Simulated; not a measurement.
Species: U58+. Configuration: [Ar] 3d10 4s2 4p4.

Calculated with a radial shooting solver on a logarithmic mesh with Libxc functionals: Dirac Kohn-Sham, LB94 model potential, spin-unpolarised, spherical densities, finite nucleus; open shells fill j = l - 1/2 first; Fermi nuclear charge, rms radius 5.8571 fm.

Energy parts (hartree):
part                   energy
kinetic            31631.1363
electron-nucleus  -61025.6269
Hartree             4392.4043
(The LB94 potential has no energy functional, so no total or exchange-correlation energy is given.)

Orbitals (lengths in bohr, moments of r in powers of bohr; <r^-3> diverges for s and p1/2):
orbital  occ.  eigenvalue (hartree)  <r^-3>
1s1/2       2             -4387.770       -
2s1/2       2             -920.9244       -
2p1/2       2             -894.2978       -
2p3/2       4             -752.2670   35650
3s1/2       2             -319.9496       -
3p1/2       2             -307.8916       -
3p3/2       4             -274.0652    9195
3d3/2       4             -255.1021    1645
3d5/2       6             -248.1206    1267
4s1/2       2             -155.1087       -
4p1/2       2             -149.8003       -
4p3/2       2             -138.1927    3272

The highest occupied level is 4p3/2 at -3760.4 eV. The density falls to 0.001 e/bohr^3 at r = 0.77 bohr.

Run time: the calculation behind this took 0.17 s (wall time) on one thread (processor not recorded).
